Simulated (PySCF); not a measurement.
## EPR parameters of C4H8FSi3

Compound: C4H8FSi3 (doublet state).
Atom-mapped SMILES: `[F:1][C@:2]1([C:3]#[C:4][SiH3:5])[CH2:6][SiH2:7][SiH:8]1` (hydrogens: H9, H10, H11 on Si5; H12, H13 on C6; H14, H15 on Si7; H16 on Si8)

Structure used (GFN2-xTB), in Å, numbered top down from 1:
```xyz
16
C4H8FSi3 angstrom
F     -0.838   -2.048   -1.463
C     -0.745   -0.806   -0.823
C      0.619   -0.532   -0.483
C      1.765   -0.244   -0.224
Si     3.507    0.173    0.200
C     -1.693   -0.735    0.384
Si    -2.606    0.947    0.139
Si    -1.482    0.711   -1.869
H      4.155    0.732   -0.991
H      4.200   -1.039    0.644
H      3.472    1.172    1.275
H     -2.383   -1.576    0.335
H     -1.152   -0.817    1.325
H     -2.395    1.809    1.315
H     -4.065    0.799    0.025
H     -0.364    1.464   -2.477
```

Theory: PySCF, UKS B3LYP, pcH-1 on C F H Si, non-relativistic, mean-field spin-orbit, GIAO. The structure is a single GFN2-xTB conformer in the gas phase; no vibrational or solvent corrections. The geometry wasn't refined by DFT: couplings that depend on bond lengths, twists or pyramidal angles can differ widely from those at the functional's own minimum, by a factor of two or more for some ions and for spin on atoms past the first row. No stability test was run, so a lower SCF solution isn't excluded.

- g1, g2, g3: 2.00207, 2.00316, 2.00562
- g_iso: 2.00362
- Form of g: rhombic: the two nearest values differ by 31 % of g3 − g1
- ⟨S²⟩: 0.7533 (exact 0.7500)
- HOMO–LUMO gap, α and β orbitals: 5.05, 3.57 eV

Hyperfine couplings atom by atom, in MHz; T1 to T3 are the principal values of the dipolar part:

```
atom  isotope   a_iso  of which spin–orbit      T1    T2    T3  Mulliken spin population
  F1      19F     8.0                  0.2    -6.2   0.3   5.9                      0.00
  C2      13C    -3.0                  0.0    -4.2  -3.9   8.1                      0.01
  C3      13C     9.4                  0.0    -4.1  -0.4   4.4                     -0.04
  C4      13C     6.3                  0.0    -6.3  -5.9  12.2                      0.08
 Si5     29Si     3.5                  0.0    -0.1  -0.1   0.2                      0.00
  C6      13C     2.8                  0.0    -1.9  -1.4   3.3                      0.01
 Si7     29Si   -23.4                  0.1   -16.6   7.1   9.5                      0.04
 Si8     29Si  -363.3                  0.9  -165.7  81.9  83.8                      0.87
  H9       1H     3.0                  0.0    -0.6  -0.4   0.9                      0.00
 H10       1H     6.0                  0.0    -0.5  -0.4   0.8                      0.00
 H11       1H     0.8                  0.0    -0.5  -0.4   0.9                      0.00
 H12       1H    15.9                  0.0    -2.2  -0.2   2.4                      0.01
 H13       1H    -1.3                  0.0    -1.6  -0.8   2.4                      0.00
 H14       1H    36.6                  0.0    -2.3  -0.6   2.9                      0.02
 H15       1H     5.3                  0.0    -2.3  -1.2   3.5                      0.00
 H16       1H    34.0                  0.0    -8.9   1.6   7.4                      0.00
```

The Mulliken spin populations are largest on Si8 (+0.87) and C4 (+0.08). Si8 is the only atom above +0.15. The angles at Si8 add up to 319.7°, so it is pyramidal.

Under fast tumbling the dipolar parts average out, and these isotropic splittings remain (the largest six): 1 × 1H (H14, I = 1/2, 2 lines) with 1.30 mT, 1 × 1H (H16, I = 1/2, 2 lines) with 1.21 mT, 1 × 1H (H12, I = 1/2, 2 lines) with 0.57 mT, 1 × 19F (F1, I = 1/2, 2 lines) with 0.29 mT, 1 × 1H (H15, I = 1/2, 2 lines) with 0.19 mT and 3 × 1H (H9/H10/H11, I = 1/2, 4 lines) with 0.12 mT.

Class means assume fast exchange of nuclei equivalent by connectivity; if that motion is slow, each nucleus keeps its own coupling. The three 1H nuclei of mean +3.3 MHz run from 0.8 to 6.0 MHz in the frozen geometry.

The 13C coupling of C3 (9.4 MHz) shows only in satellite lines or after enrichment, since that isotope makes up about 1.07 % of natural carbon.

The 29Si coupling of Si8 (-363.3 MHz) shows only in satellite lines or after enrichment, since that isotope makes up about 4.7 % of natural silicon.

Cost: the PySCF run behind this (16 atoms in its input) took 2.1 min (wall time) on one thread of Arm Neoverse V1, with a peak memory of 1.1 GiB. The host was shared, so the time is rough.
